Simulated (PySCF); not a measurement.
C8H6N2.
Atom-mapped SMILES: `[N:1]#[C:2][C@@:3]12[CH2:4][CH:5]=[CH:6][C@:7]1([C:8]#[N:9])[CH2:10]2`

Definitions: NICS(0) = −σiso at the ring centroid; NICS(1) = −σiso and NICS(1)zz = −σzz at ±1 Å along the ring normal z. Level: GIAO PBE0/pcSseg-1 (PySCF, non-relativistic, gas phase) on the GFN2-xTB geometry, one conformer.

Ring bond lengths (Å), with Mayer bond orders in brackets: C3–C4 1.523 (0.99), C4–C5 1.502 (1.03), C5–C6 1.326 (1.83), C6–C7 1.488 (1.01), C7–C3 1.543 (0.87); C3–C7 1.543 (0.87), C7–C10 1.511 (0.87), C10–C3 1.501 (0.88).

Task: What do the NICS probes read (ppm)?

Result: 
```csv
ring,type,NICS(0),"NICS(1), two faces","NICS(1)zz, two faces",rms pucker (Å),"centre to ring atoms, mean (Å)"
C3–C4–C5–C6–C7,"5-membered carbocycle; formal bonds 1 double, 4 single",-6.7,-2.9 / -6.3,-1.7 / -3.9,0.01,1.25
C3–C7–C10,3-membered carbocycle; formal bonds all single,-43.1,-8.9 / -8.4,-20.7 / -21.3,0.00,0.88
```

Task: What do they say, and how far can they be read as aromaticity?

Result: 
- C3–C4–C5–C6–C7: mean NICS(1)zz -2.8 ppm, near zero. C3, C4, C7 have four or more neighbours, so the value isn't read as a sign of a π ring current.
- C3–C7–C10: mean NICS(1)zz -21.0 ppm, shielded. C3, C7, C10 have four or more neighbours, and the NICS criterion for π rings isn't applied. NICS(0) lies 35 ppm below the mean NICS(1).

Task: What is the mean of the two in-plane components of NICS at the first NICS(1) probe listed for ring C3–C7–C10, 1 Å off the ring?

Result: The isotropic value is a third of the trace: (3 × -8.9 − (-20.7))/2 = -3.0 ppm.

Timing: the PBE0/pcSseg-1 NMR shielding run behind this (16 atoms in its input) took 43 s (wall time) on one thread (processor not recorded).
